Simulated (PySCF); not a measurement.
[PySCF 2.14: GIAO PBE0/pcSseg-1 shieldings; structure optimised with GFN2-xTB; no relativistic terms; one averaged value for each set of equivalent atoms; gas phase; single conformer]

Scale: 1H (σ = 31.72 ppm), 13C (σ = 186.93 ppm) vs TMS (reference shieldings calculated alike). Shifts are as computed. Against solution values, carbons near 30 ppm lie about +3 ppm off and those near 130 ppm about +5 ppm. Of 1211 compounds with measured shifts, 218 miss one by over three times the rms of a fit or turn the order of signals round; such compounds aren't used in these exercises.

(1) Order these molecules by the shift of their most shielded carbon-bound hydrogen, lowest δ first.
A. C=O
B. C=C(C#N)CC
C. C/C=C\C=C\CF
D. Cn1cccc1

(2) Order these molecules by the shift of their most deshielded carbon-bound hydrogen, lowest δ first.
A. C/C=C\C=C\CF
B. C=O
C. Cn1cccc1
D. C=C(C#N)CC

(3) How many 13C and 1H signals does each give (equivalence by symmetry and fast rotation, but not about amide C–N or C=N bonds)? `Cn1cccc1`, `FC(F)(F)C(F)([SiH3])[SiH3]`, `C=O`, `C=C(C#N)CC`, `C/C=C\C=C\CF`

Results:

(1) B (1.27 ppm, hydrogen on a methyl carbon), C (1.99 ppm, hydrogen on an allylic methyl carbon), D (3.75 ppm, hydrogen on a methyl carbon bonded to N), A (10.06 ppm, hydrogen on an aldehyde carbonyl carbon).

(2) D (6.11 ppm, hydrogen on a terminal =CH2 carbon), C (6.54 ppm, hydrogen on an aromatic CH next to a ring nitrogen), A (7.13 ppm, hydrogen on an alkene CH), B (10.06 ppm, hydrogen on an aldehyde carbonyl carbon).

(3) Cn1cccc1: 3 C, 3 H; FC(F)(F)C(F)([SiH3])[SiH3]: 2 C, 1 H; C=O: 1 C, 1 H; C=C(C#N)CC: 5 C, 4 H; C/C=C\C=C\CF: 6 C, 6 H.

Timing: 5 timed runs behind this (PBE0/pcSseg-1 NMR shielding; inputs of 4 to 16 atoms) took 2 to 34 s of wall time each (median 12 s), on one thread of Arm Neoverse V1 (where recorded). Some hosts were shared, so the times are rough.
